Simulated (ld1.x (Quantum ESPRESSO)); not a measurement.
Wu–Cohen PAW dataset for lithium, scalar-relativistic all-electron reference.

* Element: lithium (Li)
* Generator: ld1.x (Quantum ESPRESSO) 7.5
* Type: PAW
* Functional: Wu–Cohen
* Relativity: scalar-relativistic
* Frozen core: none
* Valence charge: 3
* Reference configuration: 1s2 2s0 2p0 (charge +1)
* Partial waves: 1s (bound): rcut 0.95, rcutus 1.15 bohr; 2s (bound, empty): rcut 0.95, rcutus 1.15 bohr; 2p (bound, empty): rcut 3.90, rcutus 4.25 bohr; 2p channel at 0.25 Ry: rcut 3.90, rcutus 4.25 bohr; 3d channel at -0.1 Ry: rcut 4.60, rcutus 4.95 bohr; 3d channel at 2.4 Ry: rcut 4.60, rcutus 4.95 bohr
* Local potential: all-electron potential smoothed inside 3.80 bohr (lloc = -1)
* Core correction: none
* Augmentation charge: PSQ, inside the norm-conserving radii

What the tests gave:

```
Cutoffs needed                            : 35 Ry and 45 Ry (the cutoffs (Ry, on a coarse ladder) from which the occupation-weighted sum of valence levels, in a spherical-Bessel basis at the reference potential, stays within 10 and 1 mRy of its value at 400 Ry) The cutoffs count occupied waves only; the empty 2s level needs 55 Ry at the loose tolerance.
Ghost test                                : no extra level below or beside the all-electron valence levels (s, p, d, f tested) (spherical-Bessel basis up to 400 Ry, 20 bohr box)
Configuration tests                       : 4 of 4 tests not solved or not reliable; not counted: 1s2 2s1 2p0 (solver errors, printed error -96.8 eV); 1s2 2s0 2p1 (solver errors, printed error -94.3 eV); 1s2 2s0.5 2p0 (solver errors, printed error -86.2 eV); 1 more
Lowest eigenvalue of the overlap operator : 0.16 (p channel)
Density cutoff estimated by the generator : 407 Ry
```

Generation and tests took about 1.8 s on one core of a shared server CPU.
